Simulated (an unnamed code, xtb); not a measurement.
Final energies of [C3H9O2Si]+, multiplicity 1 in kcal/mol relative to the start "torsions set: C1-O2-Si3-C4 = 90 deg, C4-Si3-O5-C6 = 60 deg", each level at its own relaxed geometry (xtb for GFN2-xTB, else the unnamed code in def2-TZVP; the unnamed code runs restricted). A star marks a level that ends at another structure (bonds, symmetry or shape) than PBE0. These are local relaxations, not a global search.

The structure taken as zero, at PBE0/def2-TZVP:

```xyz
15

C     -2.2827    -1.4930     0.1736
O     -1.1909    -0.8554     0.8645
Si     0.0556    -0.0089     0.4518
C      1.1666     0.5811     1.7613
O      0.2572     0.2720    -1.0756
C      1.1965     0.9622    -1.9167
H     -2.2037    -1.3343    -0.9008
H     -2.2396    -2.5543     0.4089
H     -3.2049    -1.0630     0.5583
H      1.2155     1.6737     1.7441
H      0.8030     0.2468     2.7338
H      2.1766     0.1952     1.5950
H      0.6474     1.7253    -2.4642
H      1.6132     0.2342    -2.6094
H      1.9900     1.4186    -1.3249
```
Charge +1, spin multiplicity 1.

Some of these ends are very flat (a mode under 20 cm⁻¹), so their symmetry is not resolved and earns no star.

| start | ends at PBE0 as | GFN2-xTB | PBE | PBE0 |
|---|---|---|---|---|
| torsions set: C1-O2-Si3-C4 = 90 deg, C4-Si3-O5-C6 = 60 deg | same bonds (Cs) | 0.0 | 0.0 | 0.0 |
| torsions set: C1-O2-Si3-C4 = 0 deg, C4-Si3-O5-C6 = 0 deg | same bonds (C1); against the zero: another conformation, C–O–Si–O torsions 180° against 0/180° | 1.2* | 2.9 | ___ |

Question: Estimate the withheld PBE0 energies.

Answer: 
- torsions set: C1-O2-Si3-C4 = 0 deg, C4-Si3-O5-C6 = 0 deg, PBE0: 2.7

* torsions set: C1-O2-Si3-C4 = 0 deg, C4-Si3-O5-C6 = 0 deg, GFN2-xTB: same bonds (Cs); against PBE0: C–Si 1.87 against 1.82 Å; H–C–O–Si torsions 59/60/61/62/179° against 0/121°.
